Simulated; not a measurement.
Species: Zr+. Configuration: [Ar] 3d10 4s2 4p5 4d2 5s1 5d1 (not the ground configuration). All-electron calculation, Dirac Kohn-Sham, PBE, spin-unpolarised, spherical densities, point nucleus; open shells fill j = l - 1/2 first. Program: a radial shooting solver on a logarithmic mesh with Libxc functionals.

Radial electron density D(r) = 4 pi r^2 rho(r):

```
   r/bohr * D(r) (the largest magnitude, 60.8, reaches the edge; | marks zero)
  0.00125 |*
 0.001694 | *
 0.002314 |  *
 0.003137 |    *
 0.004285 |       *
 0.005808 |            *
 0.007871 |                  *
  0.01075 |                          *
  0.01457 |                                   *
  0.01975 |                                          *
  0.02698 |                                             *
  0.03657 |                                          *
  0.04996 |                                      *
  0.06771 |                                         *
  0.09176 |                                                  *
   0.1254 |                                                      *
   0.1699 |                                          *
   0.2303 |                                 *
   0.3146 |                                      *
   0.4263 |                                      *
   0.5824 |                     *
   0.7893 |         *
     1.07 |       *
    1.461 |     *
    1.981 |  *
    2.706 |*
    3.667 *
     4.97 *
     6.79 *
    9.202 *
    12.47 *
    17.04 *
```

D(r) has 3 maxima, at r = 0.0261, 0.116, 0.366 bohr, and minima at 0.0528, 0.236 bohr, inside which lie 2.06, 11.10 electrons.

Timing: the calculation behind this took 0.14 s of wall time on one thread (processor not recorded).
